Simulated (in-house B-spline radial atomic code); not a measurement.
## Ionising Rn3+ with different functionals

Computed with an all-electron radial atomic-structure program (B-spline basis): scalar-relativistic (spin-free X2C) Hamiltonian, Fermi nucleus of rms radius 5.6915 fm, spin-polarised at highest spin, spherical fractional occupations for the functionals, and exact exchange of hybrids averaged over the configuration. The ionisation energy is the difference of two self-consistent energies, [Xe] 4f14 5d10 6s2 6p3 → [Xe] 4f14 5d10 6s2 6p2, without Breit or QED terms; ε is the level of the shell that loses the electron (its least bound occupied spin orbital). There is no spin-orbit coupling in this Hamiltonian.

```
   method                    rung  ΔSCF (eV)  -ε(6p) (eV)
     PBE0           global hybrid      40.83        37.19
    B3LYP           global hybrid      40.70        36.75
    TPSSh           global hybrid      40.76        36.37
   M06-2X           global hybrid      41.23        38.90
BHandHLYP           global hybrid      40.69        38.33
  r2SCAN0           global hybrid      41.18        37.58
    B97-1           global hybrid      40.60        36.77
    HSE06  range-separated hybrid      40.76        36.72
    wB97X  range-separated hybrid      40.38        39.31
CAM-B3LYP  range-separated hybrid      40.71        38.44
  LC-wPBE  range-separated hybrid      40.82        40.05
```

Problem. Among the functionals, which spreads more, the ΔSCF values or the orbital energies?

Solution. The orbital energies: ΔSCF values span about 0.86 eV and the orbital energies 3.68 eV; here energy differences depend much less on the functional than eigenvalues do.

Problem. How do they compare with the NIST value?

Solution. NIST lists 37 eV ± 1.7 (tabulated theory, ground level to ground level). Errors run from +3.48 to +4.33 eV. The correlated functionals all miss on the same side by more than they spread, so the cause is common to them (spin-orbit coupling, Breit-QED terms, multiplet and fine-structure energies, or a listed next ion that isn't the cheapest removal here) and closeness doesn't rank the functionals.

Time and hardware: 11 timed runs behind this needed 1.2 to 8.9 s of wall time each (median 1.5 s), on one thread (processor not recorded).
